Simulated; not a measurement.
Calculated with an electronic-structure code (gas phase, PBE0-D4/def2-TZVP geometries, no zero-point term in ΔE). CCSD(T)/CBS is the MP2 limit (def2-TZVPP, def2-QZVPP) plus CCSD(T) − MP2 in def2-TZVPP, frozen cores. This one scheme is used for every species. DFT in def2-TZVPP. B3LYP here is the variant with VWN-RPA as its local correlation; programs differ in this. HSE06 is defined as in plane-wave codes. Each species was taken in one conformer, which may not be the lowest.

`N#CCB(N)O` + `NCF` → `NB(O)NCF` + `CC#N`  (ligand exchange at a B–C bond)

```
           level  ΔE (kJ/mol)
       r2SCAN-D4        -62.4
    CAM-B3LYP-D4        -66.3
        PBE-QIDH        -62.7
           B3LYP        -64.4
           HSE06        -60.1
     HF/def2-SVP        -75.2
CCSD(T)/def2-SVP        -69.2
   HF/def2-QZVPP        -71.7
```

(1) What does CCSD(T)/CBS give? (Estimate.)

Largest T1 diagnostic among the species: 0.013.

Results:

(1) The calculation gave: -63.0 kJ/mol. The listed levels differ from it by 0.6, -3.3, 0.3, -1.4, 2.9, -12.2, -6.2, -8.7 kJ/mol.

From BLYP to BHLYP (50 % exact exchange), in def2-TZVPP and without D4, ΔE moves by −5.8 kJ/mol. Leaving LDA and LC-ωPBE aside and taking each functional with its dispersion term where it has one, the values, not all of them listed here, spread over 10.2 kJ/mol, from BHLYP-D4 to PBE-D4. LDA lies −3.6 kJ/mol from PBE without D4.

CCSD(T)/CBS has its own doubt, a few kJ/mol and more with outer-core shells, so smaller differences from it don't rank the levels.

Wall-clock times of runs on species here (6 to 12 atoms): LC-wPBE/def2-TZVPP single point (4 runs), 0.6 to 2.5 s each; CAM-B3LYP-D4/def2-TZVPP single point (4 runs), 0.6 to 3.2 s each; PBE0-D4/def2-TZVP relaxation (4 runs), 2.1 to 26 s each; PBE0-D4/def2-TZVP vibrational analysis (4 runs), 12 s to 2.5 min each. They ran on 2 to 4 threads of various Arm Neoverse and Intel Xeon processors. The hosts were shared with other jobs. The program was a development build.
